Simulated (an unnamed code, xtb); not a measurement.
Breaking the N3–H4 bond in H3NSi (SMILES N[SiH]) (multiplicity 1 held, fragments rigid). Energies count from the point at 1.009 Å.
Geometry at that point (charge 0, multiplicity 1):
```xyz
5

Si    -0.2447     0.3910     0.5100
H     -0.5860     1.4739    -0.5153
N      0.3978    -0.6896    -0.6544
H      0.4631    -0.5284    -1.6484
H      0.7649    -1.5931    -0.3951
```

```tsv
level	energy at R = 3.229 Å (kcal/mol)
GFN2-xTB	93.82
R-HF/cc-pV(D+d)Z	198.45
U-HF/cc-pV(D+d)Z	92.29
R-MP2/cc-pV(D+d)Z	128.14
U-MP2/cc-pV(D+d)Z	115.72
R-SCS-MP2/cc-pV(D+d)Z	122.26
U-SCS-MP2/cc-pV(D+d)Z	117.23
R-CCSD/cc-pV(D+d)Z	123.29
U-CCSD/cc-pV(D+d)Z	105.46
R-CCSD(T)/cc-pV(D+d)Z	94.88
U-CCSD(T)/cc-pV(D+d)Z	103.15
R-CCSDT/cc-pV(D+d)Z	103.35
R-CCSDT(Q)/cc-pV(D+d)Z	99.62
CASSCF(2,2)/cc-pV(D+d)Z	108.74
SC-NEVPT2 on CASSCF(2,2)/cc-pV(D+d)Z	112.82
FIC-NEVPT4(SD) on CASSCF(2,2)/cc-pV(D+d)Z	110.87
FIC-MRCISD on CASSCF(2,2)/cc-pV(D+d)Z	111.45
FIC-MRCISD+Q on CASSCF(2,2)/cc-pV(D+d)Z	106.95
```

The rows run from 92.29 (U-HF/cc-pV(D+d)Z) to 198.45 kcal/mol (R-HF/cc-pV(D+d)Z). In cc-pV(D+d)Z the value moves U-HF 92.29, U-MP2 115.72, U-CCSD 105.46, U-CCSD(T) 103.15, a shift of 10.86 from U-HF to U-CCSD(T). With the bond stretched this far, R-CCSD (123.29) ends too high and the triples correction overshoots, pulling R-CCSD(T) (94.88) too low: this is a failure of these methods on a closed-shell reference, and neither value is the bond's true energy.

R- and RO- levels are restricted; in cc, def2 and unpolarised 6-31G sets they are followed outwards from rest. Unrestricted levels (U-) break spin symmetry where that is lower. Active spaces are followed from a long bond inwards. Curves can end on different states.

Cores are frozen in the correlated methods.

Doubts at one or more of the structures used: a restricted determinant that unrestricted orbitals would lower (R-HF/cc-pV(D+d)Z, R-MP2/cc-pV(D+d)Z, R-SCS-MP2/cc-pV(D+d)Z, R-CCSD/cc-pV(D+d)Z, R-CCSD(T)/cc-pV(D+d)Z, R-CCSDT/cc-pV(D+d)Z, R-CCSDT(Q)/cc-pV(D+d)Z); a spin-contaminated determinant (U-HF/cc-pV(D+d)Z, U-MP2/cc-pV(D+d)Z, U-SCS-MP2/cc-pV(D+d)Z, U-CCSD/cc-pV(D+d)Z, U-CCSD(T)/cc-pV(D+d)Z); other coupled-cluster roots lie near (R-CCSD/cc-pV(D+d)Z, R-CCSD(T)/cc-pV(D+d)Z, R-CCSDT/cc-pV(D+d)Z, R-CCSDT(Q)/cc-pV(D+d)Z); T1 above 0.05 (U-CCSD/cc-pV(D+d)Z, U-CCSD(T)/cc-pV(D+d)Z, R-CCSDT/cc-pV(D+d)Z, R-CCSDT(Q)/cc-pV(D+d)Z).

Codes used: unnamed code (Gaussian basis) for Hartree–Fock, density functionals and correlated methods; xtb for the GFN methods.  The GFN methods have no spin term and hold the electronic entropy of 300 K.

The unnamed code is an electronic-structure program.
